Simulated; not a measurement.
All values below come from CAM-B3LYP-D3(BJ)/def2-SVP // B3LYP-D3(BJ)/def2-SVP. Isolated molecules, 0 K electronic values unless said otherwise.  In the def2 sets, heavy atoms carry core potentials.

Reference species: adamantane-like cage (HSn)3(methylSn)O6 (neutral, multiplicity 1).

- dipole moment = 1.39 D
- HOMO–LUMO gap = 8.74 eV
- HOMO = -9.44 eV
- LUMO = -0.71 eV

Changed species: adamantane-like cage (HSn)3(vinylSn)O6 (Y = vinyl; the reference has Y = methyl).

Question: Give the shifts of the dipole moment, HOMO–LUMO gap, HOMO and LUMO.

Answer: the dipole moment hardly moves; the HOMO–LUMO gap is nearly the same; the HOMO drops by 0.03 eV, to -9.47 eV; the LUMO drops by about as much, to -0.73 eV.
